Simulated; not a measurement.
All-electron atom: Lr III in [Rn] 5f14 7p1 (not the ground configuration).

All-electron calculation, Dirac Kohn-Sham, PBE, spin-unpolarised, spherical densities, finite nucleus; open shells are shared between the two j in proportion to 2j + 1; Fermi nuclear charge, rms radius 5.95 fm (estimated from 0.836 A^(1/3) + 0.57 fm). Program: a radial shooting solver on a logarithmic mesh with Libxc functionals.

Energy parts (hartree):
part                        energy
total                  -37725.5381
kinetic                 49649.0087
electron-nucleus      -100543.9843
Hartree                 13763.3615
exchange-correlation     -593.9239

Orbitals (lengths in bohr, moments of r in powers of bohr; r(90%) holds 90 % of the orbital's charge):
orbital	occ.	eigenvalue (hartree)	<1/r>	r(90%)	<r>
1s1/2	2	-5632.544	152.6	0.0215	0.01143
2s1/2	2	-1100.873	39.72	0.0753	0.04704
2p1/2	2	-1067.890	39.87	0.0643	0.03733
2p3/2	4	-816.8891	26.01	0.0801	0.04918
3s1/2	2	-287.9580	14.21	0.183	0.1234
3p1/2	2	-272.3599	14.16	0.175	0.1149
3p3/2	4	-212.8480	10.47	0.204	0.1361
3d3/2	4	-188.3555	10.38	0.181	0.1165
3d5/2	6	-177.2012	9.735	0.189	0.1225
4s1/2	2	-78.43227	6.091	0.381	0.2656
4p1/2	2	-71.05744	5.992	0.380	0.2620
4p3/2	4	-54.68967	4.732	0.435	0.3018
4d3/2	4	-43.09357	4.562	0.435	0.2947
4d5/2	6	-40.24151	4.334	0.451	0.3059
4f5/2	6	-24.96248	4.103	0.440	0.2873
4f7/2	8	-24.15640	4.018	0.447	0.2926
5s1/2	2	-18.83539	2.780	0.756	0.5361
5p1/2	2	-15.72064	2.670	0.781	0.5500
5p3/2	4	-11.37516	2.182	0.899	0.6330
5d3/2	4	-6.82532	1.964	0.996	0.6869
5d5/2	6	-6.18944	1.870	1.04	0.7148
5f5/2	6	-1.14423	1.370	1.54	0.9709
5f7/2	8	-1.04634	1.327	1.60	1.004
6s1/2	2	-3.24628	1.155	1.67	1.175
6p1/2	2	-2.29377	1.032	1.87	1.297
6p3/2	4	-1.60863	0.8232	2.27	1.566
7p1/2	0.333333	-0.52212	0.3546	5.06	3.529
7p3/2	0.666667	-0.44135	0.3041	5.81	4.088

The highest occupied level is 7p3/2 at -12.010 eV. The density falls to 0.001 e/bohr^3 at r = 4.51 bohr. Summed over all electrons, <r^2> = 63.83 bohr^2, which gives a Langevin (diamagnetic) susceptibility term of -50.6 x 10^-6 cm^3/mol.

Cost: the calculation behind this took 0.16 s on one thread (processor not recorded).
